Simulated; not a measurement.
Input (SVWN5/def2-TZVP):

Input:
```yaml
crystal:
  periodic: [false, false, false]
  atoms:
    - {symbol: Sc, position_ang: [-0.00000000, -0.00000000, -1.49384101]}
    - {symbol: Br, position_ang: [0.00000000, 0.00000000, 0.89630461]}
basis:
  gaussian:
    orbitals: def2-TZVP
hamiltonian:
  xc: {name: SVWN5}
relax: {f_tol: 0.003, max_steps: 100}
```

End of the output:

```
relax step   1: F+E_penalty+E_count = -90597.17177829 eV  Δ(F+E_penalty+E_count) = +0.000e0 eV  max|allowed force component| = 7.916e-1 eV/Å  Δτ_max = 0.0000 Å  (305 SCF iters, accepted)
these checks for a lower state are left out or cut short: starts, cluster_reference, orbital_swaps, neighbouring_geometries, increment
integrals: 0.03 GiB planned
824 factors; their error is unknown
mean field: 0.22 GiB planned
mean field -90597.19692515 eV, -3329.3855780137 hartree, gradient 1.2e-5 eV, S^2 0.000000; 0 other end points of the search recorded, 0 dependent functions left out
the calculation of the forces begins
reference -90597.19695718 eV, -3329.3855791906 hartree; 28, 28 occupied and 65, 65 virtual orbitals, 824 factors
relax step   2: F+E_penalty+E_count = -90597.19692515 eV  Δ(F+E_penalty+E_count) = -2.515e-2 eV  max|allowed force component| = 2.484e-1 eV/Å  Δτ_max = 0.0416 Å  (33 SCF iters, accepted)
these checks for a lower state are left out or cut short: starts, cluster_reference, orbital_swaps, neighbouring_geometries, increment
integrals: 0.03 GiB planned
824 factors; their error is unknown
mean field: 0.22 GiB planned
mean field -90597.19905314 eV, -3329.3856562157 hartree, gradient 1.1e-5 eV, S^2 0.000000; 0 other end points of the search recorded, 0 dependent functions left out
the calculation of the forces begins
reference -90597.19908518 eV, -3329.3856573934 hartree; 28, 28 occupied and 65, 65 virtual orbitals, 824 factors
relax step   3: F+E_penalty+E_count = -90597.19905314 eV  Δ(F+E_penalty+E_count) = -2.128e-3 eV  max|allowed force component| = 1.510e-3 eV/Å  Δτ_max = 0.0086 Å  (34 SCF iters, accepted)
integrals: 0.03 GiB planned
824 factors; their error is unknown
mean field: 0.22 GiB planned
mean field evaluation 128: about -90597.1990 eV, gradient 1.3e-1 eV
mean field evaluation 160: about -90594.9666 eV, gradient 1.4e0 eV
mean field evaluation 192: about -90593.4129 eV, gradient 1.1e1 eV
mean field -90597.19905314 eV, -3329.3856562157 hartree, gradient 1.9e-5 eV, S^2 0.000000; 8 other end points of the search recorded, 0 dependent functions left out
the calculation of the forces begins
reference -90597.19908518 eV, -3329.3856573934 hartree; 28, 28 occupied and 65, 65 virtual orbitals, 824 factors
Total energy: -90597.19908518 eV, -3329.3856573934 hartree
Atom 0 at     0.000000    -0.000000    -1.460885 Å, force    -0.000000     0.000000    -0.001510 eV/Å
Atom 1 at    -0.000000     0.000000     0.863349 Å, force    -0.000000    -0.000000     0.001510 eV/Å
Dipole moment:    -0.000000     0.000000    -0.506723 e Å
```
